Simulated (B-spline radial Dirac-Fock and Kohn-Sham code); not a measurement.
**What relativity does to the binding energies of Np¹⁴⁺**

System: neptunium as Np¹⁴⁺, configuration [Xe] 4f14 5d10 6s1.

Both columns are ΔSCF binding energies of the configuration average from a radial finite-basis atomic code: non-relativistic Hartree-Fock with a point nucleus, and Dirac-Fock with a finite nucleus and the Coulomb interaction alone, averaged over the two j levels with weights 2j+1.

| shell | Hartree-Fock (eV) | Dirac-Fock (eV) | shift (eV) | shift (%) |
| --- | --- | --- | --- | --- |
| 1s | 103586.2 | 119680.4 | +16094.21 | +15.54 |
| 2s | 18341.6 | 22790.3 | +4448.68 | +24.25 |
| 2p | 17733.2 | 19266.7 | +1533.49 | +8.65 |
| 3s | 4874.8 | 6021.5 | +1146.71 | +23.52 |
| 3p | 4577.4 | 5017.8 | +440.40 | +9.62 |
| 3d | 4027.9 | 3998.5 | -29.37 | -0.73 |
| 4s | 1447.7 | 1761.3 | +313.55 | +21.66 |
| 4p | 1309.0 | 1424.2 | +115.28 | +8.81 |
| 4d | 1052.0 | 1041.0 | -11.05 | -1.05 |
| 4f | 694.1 | 655.6 | -38.45 | -5.54 |
| 5p | 446.7 | 472.9 | +26.18 | +5.86 |
| 5d | 343.2 | 338.5 | -4.60 | -1.34 |
| 6s | 227.8 | 252.4 | +24.59 | +10.79 |

Relativity binds 1s, 2s, 2p, 3s, 3p, 4s, 4p, 5p, 6s more strongly, among those listed most of all 2s in relative terms, and 3d, 4d, 4f, 5d more weakly, because the contracted s and p shells screen the nucleus better.

Values without a named source are computed, but for edge energies of neutral atoms, which are taken from tables.
